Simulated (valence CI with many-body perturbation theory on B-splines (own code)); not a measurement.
# Mt LXVIII: one-electron terms

Computed by valence CI with perturbative core correlation (CI+MBPT): six valence electrons over a frozen Dirac-Fock core [Kr], radial functions for each j: 7 s, 7 p, 8 d, 6 f, 4 g, 1 h, with the one-electron correlation potential Σ1, the two-electron term Σ2, the three-electron term Σ3, Breit, model QED; selected CI, second order for the rest, scaled by the run's own slope (own B-spline code, finite nucleus).

The last digits are not significant, and no measured levels were compared; by estimate large intervals hold to a few tenths of a per cent, small ones and those within an open d or f shell to about a per cent. Among the levels kept, up to 480 cm⁻¹ of a level comes from second order outside the variational space, and about a tenth of that is noise between levels of different J, which matters for small intervals. The list stops below the first excitations out of the core. Only levels of the ground parity were solved; by the run's estimate the other parity begins above the list, which can be wrong where configurations are misplaced.

These are the spectroscopic orbitals of the CI (the correlating ones are not listed), shaped by the core and the other valence electrons. h is the expectation value of the core's Dirac-Fock operator, without the valence repulsion; Σ1 is computed up to l = 3 at one energy for each symmetry, that of its lowest orbital but kept below the first core excitation, so for empty shells it is not the orbital's own correlation shift; Breit and QED include the response of the core, and the two lowest orbitals of each symmetry also the frequency dependence of Breit exchange, which makes a step in that column.

| Orbital | h (hartree) | Σ1 (cm⁻¹) | Breit (cm⁻¹) | QED (cm⁻¹) | ⟨r⟩ (bohr) |
| --- | --- | --- | --- | --- | --- |
| 5s1/2 | -144.75 | -13839 | 30777 | 21622 | 0.3924 |
| 6s1/2 | -95.008 | -5571 | 16218 | 11712 | 0.5983 |
| 7s1/2 | -67.169 | -2929 | 9394 | 6972 | 0.8495 |
| 5p1/2 | -140.88 | -14772 | 46546 | 4506 | 0.3908 |
| 6p1/2 | -92.891 | -6137 | 25150 | 2483 | 0.5997 |
| 7p1/2 | -65.889 | -3269 | 14477 | 1492 | 0.8539 |
| 5p3/2 | -127.69 | -10408 | 20065 | 4739 | 0.4346 |
| 6p3/2 | -85.759 | -4681 | 11321 | 2705 | 0.6516 |
| 7p3/2 | -61.592 | -2587 | 8113 | 1659 | 0.9152 |
| 4d3/2 | -200.48 | -26690 | 44746 | -2396 | 0.2410 |
| 5d3/2 | -122.11 | -13074 | 20127 | -792 | 0.4240 |
| 6d3/2 | -82.663 | -6132 | 11024 | -397 | 0.6499 |
| 4d5/2 | -195.15 | -24263 | 28422 | -118 | 0.2493 |
| 5d5/2 | -119.61 | -12632 | 13131 | 199 | 0.4340 |
| 6d5/2 | -81.277 | -5858 | 7316 | 139 | 0.6618 |
| 4f5/2 | -182.36 | -50874 | 18509 | -3131 | 0.2221 |
| 5f5/2 | -113.92 | -12833 | 8153 | -1213 | 0.4146 |
| 4f7/2 | -180.65 | -40401 | 8095 | -1956 | 0.2258 |
| 5f7/2 | -113.09 | -11809 | 3672 | -685 | 0.4186 |
| 5g7/2 | -108.78 |  | 639 | -615 | 0.3812 |
| 5g9/2 | -108.43 |  | -659 | -372 | 0.3833 |

Among the shells of the start configuration 4d6, Σ1 is largest in size for 4d3/2, where it is 0.061 % of h.

Lowest root of each symmetry, sizes in configuration state functions:

```json
{"J": "0", "Parity": "even", "Roots": "3", "Reference": "76", "Variational": "21010", "Second order": "257909", "Change by selected CI (cm⁻¹)": "-18993", "Change by second order (cm⁻¹)": "-30"}
{"J": "1", "Parity": "even", "Roots": "3", "Reference": "168", "Variational": "31609", "Second order": "763590", "Change by selected CI (cm⁻¹)": "-15886", "Change by second order (cm⁻¹)": "-87"}
{"J": "2", "Parity": "even", "Roots": "4", "Reference": "273", "Variational": "32298", "Second order": "1178200", "Change by selected CI (cm⁻¹)": "-16799", "Change by second order (cm⁻¹)": "-224"}
{"J": "3", "Parity": "even", "Roots": "4", "Reference": "300", "Variational": "30303", "Second order": "1440847", "Change by selected CI (cm⁻¹)": "-15102", "Change by second order (cm⁻¹)": "-324"}
{"J": "4", "Parity": "even", "Roots": "4", "Reference": "321", "Variational": "31067", "Second order": "1971573", "Change by selected CI (cm⁻¹)": "-15764", "Change by second order (cm⁻¹)": "-335"}
{"J": "5", "Parity": "even", "Roots": "2", "Reference": "272", "Variational": "29572", "Second order": "1474478", "Change by selected CI (cm⁻¹)": "-15956", "Change by second order (cm⁻¹)": "-382"}
{"J": "6", "Parity": "even", "Roots": "2", "Reference": "232", "Variational": "29957", "Second order": "1637543", "Change by selected CI (cm⁻¹)": "-15898", "Change by second order (cm⁻¹)": "-224"}
```

Run time: the run behind this needed 17 min (wall time) on one thread of Intel Xeon at 2.3 GHz. The host was shared with other jobs, which can slow a run.
